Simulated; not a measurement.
## Nudged elastic band run: F3GeH4P

Input:

```yaml
crystal:
  periodic: [false, false, false]
  atoms:
    - { symbol: Ge, position_ang: [0.514067, -0.1031, -0.044992] }
    - { symbol: H, position_ang: [0.894832, -0.363462, 1.399608] }
    - { symbol: F, position_ang: [1.883099, 0.015866, -1.067172] }
    - { symbol: F, position_ang: [-0.35731, 1.359385, -0.24164] }
    - { symbol: F, position_ang: [-0.462444, -1.350063, -0.704733] }
    - { symbol: P, position_ang: [-3.451274, -0.064448, 1.399115] }
    - { symbol: H, position_ang: [-2.740325, -0.782243, 0.390736] }
    - { symbol: H, position_ang: [-2.984038, -0.912396, 2.450267] }
    - { symbol: H, position_ang: [-2.402406, 0.888363, 1.579012] }
basis:
  gaussian: { orbitals: def2-SVP }
hamiltonian:
  xc: pbe0
  dispersion: d4
neb:
  order_check: false
  images: 5
  f_tol: 0.05
  max_iterations: 60
  final_atoms:
    - { symbol: Ge, position_ang: [-0.67022329, -0.19412582, -0.48087894] }
    - { symbol: H, position_ang: [0.18126634, 0.62787278, 2.72855854] }
    - { symbol: F, position_ang: [0.78105968, 0.06345542, 0.41282576] }
    - { symbol: F, position_ang: [-0.6264513, 0.93541024, -1.77616374] }
    - { symbol: F, position_ang: [-0.46500769, -1.73452313, -1.22259296] }
    - { symbol: P, position_ang: [-2.53930643, 0.03353772, 0.81706193] }
    - { symbol: H, position_ang: [-3.31355221, -0.6531677, -0.16961535] }
    - { symbol: H, position_ang: [-2.20758912, -1.17132337, 1.51010707] }
    - { symbol: H, position_ang: [-0.24599498, 0.78076587, 3.34089868] }
  initial_path:
    images:
      - { positions_ang: [[0.514067, -0.1031, -0.044992], [0.894832, -0.363462, 1.399608], [1.883099, 0.015866, -1.067172], [-0.35731, 1.359385, -0.24164], [-0.462444, -1.350063, -0.704733], [-3.451274, -0.064448, 1.399115], [-2.740325, -0.782243, 0.390736], [-2.984038, -0.912396, 2.450267], [-2.402406, 0.888363, 1.579012]] }
      - { positions_ang: [[0.33996007, -0.06413243, -0.03357113], [0.60211402, -0.24788294, 1.56269258], [1.77821746, 0.02058065, -0.90834247], [-0.50913238, 1.36955448, -0.34028533], [-0.57524939, -1.35055006, -0.66375151], [-3.1129449, -0.04640944, 1.20985159], [-2.89665217, -0.81686023, 0.26846521], [-2.81151451, -0.76127899, 2.35957837], [-1.92059719, 0.58488096, 1.70556368]] }
      - { positions_ang: [[0.16585313, -0.02516487, -0.02215026], [0.30939604, -0.13230388, 1.72577716], [1.67333592, 0.0252953, -0.74951293], [-0.66095477, 1.37972395, -0.43893065], [-0.68805478, -1.35103712, -0.62277002], [-2.77461579, -0.02837088, 1.02058817], [-3.05297934, -0.85147746, 0.14619442], [-2.63899102, -0.61016198, 2.26888974], [-1.43878838, 0.28139893, 1.83211536]] }
      - { positions_ang: [[-0.0082538, 0.0138027, -0.01072939], [0.01667805, -0.01672481, 1.88886175], [1.56845437, 0.03000995, -0.5906834], [-0.81277715, 1.38989343, -0.53757598], [-0.80086017, -1.35152417, -0.58178853], [-2.43628669, -0.01033233, 0.83132476], [-3.20930651, -0.88609468, 0.02392363], [-2.46646753, -0.45904497, 2.17820111], [-0.95697957, -0.02208311, 1.95866704]] }
      - { positions_ang: [[-0.2289103, -0.05550681, -0.1674459], [0.07154081, 0.19814105, 2.16876068], [1.30598948, 0.04115844, -0.25618034], [-0.75066853, 1.23839903, -0.95043857], [-0.68890934, -1.47919049, -0.79539], [-2.4706266, 0.00429102, 0.82657048], [-3.24405508, -0.80845236, -0.04058937], [-2.38017472, -0.6964711, 1.9555031], [-0.71998471, 0.24553322, 2.41941092]] }
      - { positions_ang: [[-0.4495668, -0.12481631, -0.32416242], [0.12640358, 0.41300692, 2.44865961], [1.04352458, 0.05230693, 0.07832271], [-0.68855992, 1.08690464, -1.36330115], [-0.57695852, -1.60685681, -1.00899148], [-2.50496652, 0.01891437, 0.8218162], [-3.27880364, -0.73081003, -0.10510236], [-2.29388192, -0.93389723, 1.73280509], [-0.48298984, 0.51314954, 2.8801548]] }
      - { positions_ang: [[-0.67022329, -0.19412582, -0.48087894], [0.18126634, 0.62787278, 2.72855854], [0.78105968, 0.06345542, 0.41282576], [-0.6264513, 0.93541024, -1.77616374], [-0.46500769, -1.73452313, -1.22259296], [-2.53930643, 0.03353772, 0.81706193], [-3.31355221, -0.6531677, -0.16961535], [-2.20758912, -1.17132337, 1.51010707], [-0.24599498, 0.78076587, 3.34089868]] }
```

Command:

```bash
$ dft run input.yaml --threads 4 --pin off --max-ram 5120MiB --backend cpu --events-out ev --progress --plain --runs-dir out
```

Output, in part (warnings, iteration lines, the closing report on the highest movable image, with atoms numbered from 0):

```
NEB end point (image 0): max|allowed force component| = 1.954e-2 eV/Å (the criterion of neb.relax_end_points is 1.000e-2)
NEB end point (image 6): max|allowed force component| = 3.162e-2 eV/Å (the criterion of neb.relax_end_points is 1.000e-2)
NEB iter   1: max|band force component| = 9.525e0 eV/Å  barrier→ = 5.9058 eV  barrier← = 5.9800 eV  Δτ_max = 0.2000 Å  (184 SCF iters)
NEB iter   2: max|band force component| = 4.457e0 eV/Å  barrier→ = 4.3521 eV  barrier← = 4.4263 eV  Δτ_max = 0.2000 Å  (162 SCF iters)
NEB iter   3: max|band force component| = 1.756e0 eV/Å  barrier→ = 3.3897 eV  barrier← = 3.4639 eV  Δτ_max = 0.2000 Å  (148 SCF iters)
NEB iter   4: max|band force component| = 2.391e0 eV/Å  barrier→ = 2.8896 eV  barrier← = 2.9638 eV  Δτ_max = 0.1031 Å  (145 SCF iters)
NEB iter   5: max|band force component| = 1.517e0 eV/Å  barrier→ = 2.5596 eV  barrier← = 2.6338 eV  Δτ_max = 0.1001 Å  (143 SCF iters)
NEB iter   6: max|band force component| = 6.454e-1 eV/Å  barrier→ = 2.3007 eV  barrier← = 2.3749 eV  Δτ_max = 0.2000 Å  (142 SCF iters)
NEB iter   7: max|band force component| = 7.476e-1 eV/Å  barrier→ = 1.9905 eV  barrier← = 2.0647 eV  Δτ_max = 0.1004 Å  (141 SCF iters)
NEB iter   8: max|band force component| = 5.288e-1 eV/Å  barrier→ = 1.7961 eV  barrier← = 1.8703 eV  Δτ_max = 0.1007 Å  (142 SCF iters)
NEB iter   9: max|band force component| = 1.116e0 eV/Å  barrier→ = 1.6295 eV  barrier← = 1.7037 eV  CI = image 3  Δτ_max = 0.1002 Å  (141 SCF iters)
NEB iter  10: max|band force component| = 9.441e-1 eV/Å  barrier→ = 1.6711 eV  barrier← = 1.7453 eV  CI = image 3  Δτ_max = 0.1970 Å  (142 SCF iters)
NEB iter  11: max|band force component| = 1.910e0 eV/Å  barrier→ = 2.3136 eV  barrier← = 2.3878 eV  CI = image 3  Δτ_max = 0.2000 Å  (147 SCF iters)
NEB iter  12: max|band force component| = 1.961e0 eV/Å  barrier→ = 2.4834 eV  barrier← = 2.5576 eV  CI = image 3  Δτ_max = 0.2000 Å  (145 SCF iters)
NEB iter  13: max|band force component| = 1.509e0 eV/Å  barrier→ = 3.1827 eV  barrier← = 3.2569 eV  CI = image 3  Δτ_max = 0.1968 Å  (148 SCF iters)
NEB iter  14: max|band force component| = 5.285e-1 eV/Å  barrier→ = 3.0590 eV  barrier← = 3.1332 eV  CI = image 3  Δτ_max = 0.2000 Å  (141 SCF iters)
NEB iter  15: max|band force component| = 5.033e-1 eV/Å  barrier→ = 3.0094 eV  barrier← = 3.0836 eV  CI = image 3  Δτ_max = 0.0994 Å  (137 SCF iters)
NEB iter  16: max|band force component| = 4.506e-1 eV/Å  barrier→ = 2.9791 eV  barrier← = 3.0533 eV  CI = image 3  Δτ_max = 0.0999 Å  (142 SCF iters)
NEB iter  17: max|band force component| = 3.985e-1 eV/Å  barrier→ = 2.9491 eV  barrier← = 3.0233 eV  CI = image 3  Δτ_max = 0.0998 Å  (142 SCF iters)
NEB iter  18: max|band force component| = 3.336e-1 eV/Å  barrier→ = 2.9211 eV  barrier← = 2.9953 eV  CI = image 3  Δτ_max = 0.0999 Å  (142 SCF iters)
NEB iter  19: max|band force component| = 2.692e-1 eV/Å  barrier→ = 2.8972 eV  barrier← = 2.9714 eV  CI = image 3  Δτ_max = 0.1997 Å  (141 SCF iters)
NEB iter  20: max|band force component| = 1.435e-1 eV/Å  barrier→ = 2.8648 eV  barrier← = 2.9390 eV  CI = image 3  Δτ_max = 0.2000 Å  (140 SCF iters)
NEB iter  21: max|band force component| = 1.483e-1 eV/Å  barrier→ = 2.8535 eV  barrier← = 2.9277 eV  CI = image 3  Δτ_max = 0.1002 Å  (142 SCF iters)
NEB iter  22: max|band force component| = 1.136e-1 eV/Å  barrier→ = 2.8510 eV  barrier← = 2.9252 eV  CI = image 3  Δτ_max = 0.0994 Å  (141 SCF iters)
NEB iter  23: max|band force component| = 7.573e-2 eV/Å  barrier→ = 2.8498 eV  barrier← = 2.9240 eV  CI = image 3  Δτ_max = 0.0994 Å  (142 SCF iters)
NEB iter  24: max|band force component| = 5.618e-2 eV/Å  barrier→ = 2.8490 eV  barrier← = 2.9232 eV  CI = image 3  Δτ_max = 0.0985 Å  (146 SCF iters)
NEB iter  25: max|band force component| = 1.104e-1 eV/Å  barrier→ = 2.8489 eV  barrier← = 2.9231 eV  CI = image 3  Δτ_max = 0.0493 Å  (137 SCF iters)
NEB iter  26: max|band force component| = 7.640e-2 eV/Å  barrier→ = 2.8485 eV  barrier← = 2.9227 eV  CI = image 3  Δτ_max = 0.0351 Å  (144 SCF iters)
NEB iter  27: max|band force component| = 3.682e-2 eV/Å  barrier→ = 2.8482 eV  barrier← = 2.9224 eV  CI = image 3  Δτ_max = 0.0000 Å  (278 SCF iters)
Total energy: -73987.49364803 eV, -2718.9902410407 hartree
Atom 0 at    -0.290717     0.045796    -0.026800 Å, force    -0.028797     0.001086    -0.030741 eV/Å
Atom 1 at     0.053465    -0.509669     1.592237 Å, force     0.011787    -0.000852     0.008109 eV/Å
Atom 2 at     1.426636     0.086713    -0.249582 Å, force     0.001571     0.013795    -0.002559 eV/Å
Atom 3 at    -0.559397     1.741828    -0.193229 Å, force     0.015269    -0.007815     0.013711 eV/Å
Atom 4 at    -0.610812    -1.190300    -1.186838 Å, force     0.000700    -0.006670     0.009548 eV/Å
Atom 5 at    -2.696099    -0.143724     0.656261 Å, force     0.006742    -0.010516    -0.010874 eV/Å
Atom 6 at    -2.721194    -1.454245     1.224158 Å, force     0.002798     0.005162    -0.007349 eV/Å
Atom 7 at    -2.686972     0.550906     1.903502 Å, force     0.003431     0.008871     0.006404 eV/Å
Atom 8 at    -1.020709    -0.439403     1.440491 Å, force    -0.013500    -0.003061     0.013752 eV/Å
Dipole moment:    -0.372236    -0.202413     0.622903 e Å
```

The run converged. Neighbouring images differ by up to 2.8 eV, so the band resolves the path poorly. A vibrational analysis at the climbing image gives one clearly imaginary mode, 1487i cm⁻¹: a first-order saddle point. The orbitals stay closed-shell, which can raise the energy where a bond breaks towards radicals; this wasn't checked here.

Final band (atoms are numbered from 1 in the order of the input):

```
image  path coordinate (Å)  energy (eV)  Ge1–H2 (Å)  P6–H9 (Å)  Ge1–P6 (Å)
    0                 0.00         0.00        1.52       1.43        4.22
    1                 1.78         0.02        1.52       1.43        4.10
    2                 3.57         0.11        1.52       1.43        3.54
    3                 5.35         2.85        1.75       1.87        2.51
    4                 7.41         0.10        2.94       3.05        2.30
    5                 9.47        -0.05        3.78       4.48        2.29
    6                11.53        -0.07        3.42       3.49        2.29
```

Time of the run: 4.1 min on 4 threads of Intel(R) Xeon(R) Platinum 8223CL CPU @ 3.00GHz (Skylake/Cascade Lake), with other jobs on the host, peak memory 0.32 GiB.
